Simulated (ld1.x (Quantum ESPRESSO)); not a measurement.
## Ac: one change to a TM potential, before and after

* Element: Ac
* Generator: ld1.x (Quantum ESPRESSO) 7.5
* Type: norm-conserving Troullier–Martins (Kleinman–Bylander form)
* Functional: PBE
* Relativity: fully relativistic
* Frozen core: [Xe] 4f14 5d10 6s2
* Valence charge: 9
* Reference configuration: 6p6 6d2 7s1 7p0
* Partial waves: 7s (bound): rc 2.75 bohr; 6p (bound): rc 2.65 bohr; 6d (bound): rc 4.15 bohr; 5f channel at 0.1 Ry: rc 3.30 bohr
* Local potential: all-electron potential smoothed inside 3.55 bohr (lloc = -1)
* Core correction: Bessel-smoothed model core inside 2.00 bohr

Open shells are filled in proportion to 2j + 1 (rel_dist='average').

All-electron outer shells of the reference configuration (PBE, scalar-relativistic, ld1.x):

```csv
shell,level (eV),outermost node (bohr),outermost maximum (bohr)
5d,-79.30,0.45,0.86
6s,-39.77,0.84,1.47
6p,-19.40,0.95,1.75
7s,-3.64,1.91,3.81
6d,-1.84,1.17,2.68
7p,-1.06,2.42,5.47
```

Change: wave 7s (bound): rc 2.75 bohr becomes 7s (bound): rc 2.84 bohr.

Cutoffs: the cutoffs (Ry, on a coarse ladder) from which the occupation-weighted sum of valence levels, in a spherical-Bessel basis at the reference potential, stays within 10 and 1 mRy of its value at 400 Ry; they do not see the model core or the augmentation charge, which bear on the density cutoff. Errors are all-electron minus pseudo energies relative to the spin-unpolarised reference configuration.

How do hardness, ghosts and transferability respond?

The potential gets neither clearly harder nor softer (18 Ry and 30 Ry → 18 Ry and 30 Ry); both files keep a bound ghost (s); of the 7 tests that both files solve, the error grows in 0 and shrinks in 2 by more than 15 % and 0.3 meV (median size 9.7 → 9.9 meV).

| quantity | base | changed |
| --- | --- | --- |
| cutoff, loose | 18 Ry | 18 Ry |
| cutoff, tight | 30 Ry | 30 Ry |
| loose cutoff by channel (10 mRy a level) | s 10 Ry, p 12 Ry, d 6 Ry | s 8 Ry, p 12 Ry, d 6 Ry |
| bound ghosts | s | s |
| error for 6p6 6d1 7s2 7p0, meV [ΔE -1.75 eV] | -15 | -14 |
| error for 6p6 6d1 7s1 7p0, meV [ΔE 4.51 eV] | -34 | -31 |
| error for 6p6 6d1 7s0 7p0, meV [ΔE 15.75 eV] | -3.6 | -2.7 |
| error for 6p6 6d0 7s2 7p1, meV [ΔE -0.40 eV] | -95 | -89 |
| error for 6p6 6d2 7s0 7p0, meV [ΔE 5.82 eV] | -5.0 | -3.9 |
| error for 6p6 6d1 7s0 7p1, meV [ΔE 7.99 eV] | -2.4 | -2.3 |
| error for 6p6 6d1 7s0 7p2, meV [ΔE 3.96 eV] | -9.7 | -9.9 |
| s: phases at 4.50 bohr within 0.05 rad from the reference energy up to (Ry; the scan ends near 5) | 0.9 | 1.0 |
| p1/2: phases at 4.50 bohr within 0.05 rad from the reference energy up to (Ry; the scan ends near 5) | -0.1 | -0.1 |
| p3/2: phases at 4.50 bohr within 0.05 rad from the reference energy up to (Ry; the scan ends near 5) | 0.1 | 0.1 |
| d3/2: phases at 4.50 bohr within 0.05 rad from the reference energy up to (Ry; the scan ends near 5) | 3.5 | 3.5 |
| d5/2: phases at 4.50 bohr within 0.05 rad from the reference energy up to (Ry; the scan ends near 5) | 1.0 | 1.0 |
| f5/2: phases at 4.50 bohr within 0.05 rad from the reference energy up to (Ry; the scan ends near 5) | 0.5 | 0.5 |
| f7/2: phases at 4.50 bohr within 0.05 rad from the reference energy up to (Ry; the scan ends near 5) | 0.5 | 0.5 |

 A true bound ghost makes a file unfit for plane-wave use even where its test errors are small: the radial tests pick states by their node count and pass the ghost by.

Run times: two timed runs behind this took 2.3 s of wall time each, on one thread (processor not recorded).
